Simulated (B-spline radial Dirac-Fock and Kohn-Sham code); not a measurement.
Calculated with a radial finite-basis atomic code, using ΔSCF Dirac-Fock with Breit, self-energy and vacuum polarisation, finite nucleus, configuration average. Free neutral atoms.

Task: Order these X-ray lines by photon energy, lowest first.
A. Fr Mα2
B. At Mγ
C. Mo Lα1
D. Br Lβ4
E. Pb Mβ
F. Sb Lα1

Result: D (1595.4 eV), C (2294.5 eV), E (2445.5 eV), A (2738.1 eV), B (2912.2 eV), F (3605.5 eV).
